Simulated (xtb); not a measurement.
(3S)-3-methyloxolane (C5H10O), SMILES C[C@H]1CCOC1. All values are semi-empirical tight-binding results from xtb (GFN2-xTB unless named), good for trends rather than for accurate numbers. Coordinates come from a GFN2-xTB optimisation. The values are those of a single conformer.

Problem. Estimate the properties. (Estimate from the structure and the level; the computed values follow.)

Solution. 
| Item | Result |
|---|---|
| orbital gap | 10.91 eV |
| dipole moment | 2.14 D |
| zero-point energy | 88.9 kcal/mol |
| G − E(el) at 298.15 K (modified RRHO) | 69.9 kcal/mol |
| static polarisability (D4 model) | 63.1 bohr³ |
| solvation energy, GFN2-xTB/ALPB(water) | -1.6 kcal/mol |
| solvation energy, GFN2-xTB/ALPB(dmf) | -5.4 kcal/mol |

Computed IR lines (harmonic; lines under 4 % of the strongest left out, lines within 3 cm⁻¹ merged):
ν (cm⁻¹): 17 (w), 663 (w), 940 (m), 956 (m), 965 (w), 1036 (m), 1085 (s), 1128 (m), 1146 (w), 1151 (w), 1165 (w), 1286 (w), 1312 (w), 1498 (w), 2866 (s), 2870 (vs), 2941 (s), 2947 (m), 2952 (vs), 2989 (s), 3024 (m), 3032 (s), 3035 (s), 3041 (m) (against the strongest line: vs over 80 %, s over 45 %, m over 15 %, w over 4 %, vw less)
